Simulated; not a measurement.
Q: These are the eigenvalues of the occupied orbitals of an atom or ion with whole-number occupations (eV). Method: scalar-relativistic Kohn-Sham, Slater X-alpha with alpha = 0.938, spin-polarised, spherical densities, finite nucleus; Fermi nuclear charge, rms radius of each element as measured or else 0.836 A^(1/3) + 0.57 fm; computed with a radial shooting solver on a logarithmic mesh with Libxc functionals.

| orbital | eigenvalue |
|---|---|
| 1s up | -104444.9 |
| 1s down | -104444.9 |
| 2s up | -19266.41 |
| 2s down | -19266.41 |
| 2p up | -16265.96 |
| 2p down | -16265.95 |
| 3s up | -4804.634 |
| 3s down | -4804.630 |
| 3p up | -3959.825 |
| 3p down | -3959.820 |
| 3d up | -3174.120 |
| 3d down | -3174.116 |
| 4s up | -1193.945 |
| 4s down | -1193.939 |
| 4p up | -916.3386 |
| 4p down | -916.3313 |
| 4d up | -618.9738 |
| 4d down | -618.9657 |
| 4f up | -296.9257 |
| 4f down | -296.9175 |
| 5s up | -257.8803 |
| 5s down | -257.8641 |
| 5p up | -174.0242 |
| 5p down | -174.0019 |
| 5d up | -81.8484 |
| 5d down | -81.8156 |
| 6s up | -44.2678 |
| 6s down | -44.1853 |
| 6p up | -24.9834 |
| 6p down | -24.7033 |
| 7s up | -9.2231 |

Which element is it, and in what charge state? The configuration may be excited. Open shells, if any, are filled with parallel spins first.

A: Z = 88, radium, charge +1: Ra+ in [Rn] 7s1. The list shows which subshells hold electrons but not how many an open one holds; the 1s level, -3838.3 hartree, gives Z - s = 87.6 by -(Z - s)^2/2, which with screening and relativity narrows Z to a few neighbours, and the depths of the outer levels then fix element, charge and occupations together.

Timing: the calculation behind this took 0.3 s on one thread (processor not recorded).
